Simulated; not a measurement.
The numbers below are computed, except where a source is named.
Task: These are the eigenvalues of the occupied orbitals of an atom or ion with whole-number occupations (eV). Code: a radial shooting solver on a logarithmic mesh with Libxc functionals. Model: Dirac Kohn-Sham, BP86, spin-unpolarised, spherical densities, finite nucleus; Fermi nuclear charge, rms radius of each element as measured or else 0.836 A^(1/3) + 0.57 fm.

| orbital | eigenvalue |
|---|---|
| 1s1/2 | -182205.8 |
| 2s1/2 | -36680.79 |
| 2p1/2 | -35725.38 |
| 2p3/2 | -25938.15 |
| 3s1/2 | -9767.598 |
| 3p1/2 | -9297.855 |
| 3p3/2 | -6942.287 |
| 3d3/2 | -6200.256 |
| 3d5/2 | -5788.353 |
| 4s1/2 | -2751.994 |
| 4p1/2 | -2522.738 |
| 4p3/2 | -1856.975 |
| 4d3/2 | -1498.302 |
| 4d5/2 | -1388.646 |
| 4f5/2 | -917.4491 |
| 4f7/2 | -885.4483 |
| 5s1/2 | -693.0385 |
| 5p1/2 | -591.6463 |
| 5p3/2 | -404.2328 |
| 5d3/2 | -256.0882 |
| 5d5/2 | -229.2675 |
| 6s1/2 | -115.8304 |
| 6p1/2 | -80.6300 |
| 5f5/2 | -56.6486 |
| 5f7/2 | -51.2930 |
| 6p3/2 | -44.2717 |
| 6d3/2 | -6.5864 |
| 6d5/2 | -4.2806 |

Which element is it, and in what charge state? The configuration may be excited. Open shells, if any, are shared by 2j + 1.

Result: Z = 110, darmstadtium, charge 0: Ds in [Rn] 5f14 6d10. The list shows which subshells hold electrons but not how many an open one holds; the 1s level, -6695.9 hartree, gives Z - s = 115.7 by -(Z - s)^2/2, which with screening and relativity narrows Z to a few neighbours, and the depths of the outer levels then fix element, charge and occupations together.

Time and hardware: the run behind this took 0.32 s of wall time on one thread (processor not recorded).
